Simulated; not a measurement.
The numbers below are computed, except where a source is named.
All-electron atom: the astatine ion At2+ in [Hg] 6p3. Level of theory: scalar-relativistic Kohn-Sham, BLYP, spin-polarised, spherical densities, finite nucleus; open shells are filled with parallel spins first (spin-orbit coupling, left out, can overturn this in heavy ions); Fermi nuclear charge, rms radius 5.5391 fm (a radial shooting solver on a logarithmic mesh with Libxc functionals).

Local quantities along the radius. ELF = 1/(1 + alpha^2) is the electron localisation function; alpha = (tau - tau_W)/tau_unif compares the Pauli kinetic energy density with that of the uniform gas (summed over spins); r v_xc is r times the local exchange-correlation potential of spin up (hartree bohr); 4 pi r^2 rho is in e/bohr; s = |grad rho|/(2 (3 pi^2)^(1/3) rho^(4/3)) is the reduced gradient. tau is taken from the large components.

r (bohr),ELF,alpha,r v_xc,4 pi r^2 rho,s
0.001253,0.999,0.02394,-0.1705,20.13,0.8250
0.001698,0.999,0.02767,-0.2001,30.06,0.7320
0.002283,0.999,0.03343,-0.2362,43.25,0.6705
0.003095,0.998,0.04321,-0.2810,60.57,0.6336
0.004161,0.996,0.05998,-0.3309,80.20,0.6212
0.005639,0.991,0.09297,-0.3860,100.3,0.6321
0.007581,0.975,0.1607,-0.4385,115.1,0.6651
0.01027,0.906,0.3221,-0.4844,119.9,0.7136
0.01392,0.671,0.6995,-0.5169,113.7,0.7342
0.01872,0.383,1.270,-0.5420,106.2,0.6212
0.02537,0.371,1.303,-0.6027,114.5,0.3730
0.03411,0.611,0.7985,-0.7417,142.2,0.2813
0.04623,0.743,0.5887,-0.8657,162.9,0.3710
0.06266,0.569,0.8707,-0.9046,146.7,0.4758
0.08424,0.349,1.365,-0.9207,127.9,0.3372
0.1142,0.586,0.8398,-1.119,147.7,0.2130
0.1535,0.695,0.6630,-1.231,144.1,0.3847
0.208,0.335,1.410,-1.137,96.13,0.4342
0.2819,0.503,0.9941,-1.312,97.94,0.1523
0.3791,0.716,0.6296,-1.481,99.11,0.3398
0.5137,0.439,1.131,-1.301,53.61,0.5671
0.6907,0.392,1.246,-1.217,31.81,0.3722
0.9361,0.666,0.7083,-1.279,24.63,0.4510
1.258,0.491,1.019,-1.139,13.13,0.6824
1.706,0.418,1.181,-1.043,6.045,0.7453
2.312,0.687,0.6755,-0.9897,2.920,0.9545
3.108,0.673,0.6973,-0.7659,0.9684,1.780
4.212,0.239,1.786,-0.4841,0.1430,4.402
5.663,0.011,9.707,-0.2749,0.007947,14.59
7.675,0.000,142.2,-0.1544,0.0001013,78.28

On this mesh the ELF has minima near r = 0.022, 0.084, 0.24, 0.60, 1.5 bohr, which separate the shells, and maxima near 0.046 (0.74), 0.13 (0.70), 0.38 (0.72), 0.94 (0.67), 2.7 (0.73).

The calculation behind this took 0.27 s on one thread (processor not recorded).
